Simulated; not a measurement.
Task: The mean radii <r> (bohr) of the occupied orbitals of an atom or ion are listed with their occupations. All-electron calculation, scalar-relativistic Kohn-Sham, PBE, spin-unpolarised, spherical densities, point nucleus. Program: a radial shooting solver on a logarithmic mesh with Libxc functionals.

| orbital | occ. | <r> |
|---|---|---|
| 1s | 2 | 0.01528 |
| 2s | 2 | 0.06427 |
| 2p | 6 | 0.05883 |
| 3s | 2 | 0.1658 |
| 3p | 6 | 0.1685 |
| 3d | 10 | 0.1528 |
| 4s | 2 | 0.3632 |
| 4p | 6 | 0.3884 |
| 4d | 10 | 0.4063 |
| 4f | 14 | 0.4176 |
| 5s | 2 | 0.7881 |
| 5p | 6 | 0.8937 |
| 5d | 10 | 1.108 |
| 6s | 2 | 1.810 |
| 6p | 1 | 2.175 |

Name the element and its charge.

Result: Z = 85, astatine, charge +4: At4+ in [Hg] 6p1. The 1s radius gives Z: for a bare nucleus <r> = (2 gamma + 1)/(2Z) with gamma = sqrt(1 - (Z/c)^2), 0.01511 bohr for Z = 85, and screening makes it slightly larger (0.01528 here). The occupations add up to 81, and the charge is Z minus that.

Time and hardware: the calculation behind this took 0.22 s of wall time on one thread (processor not recorded).
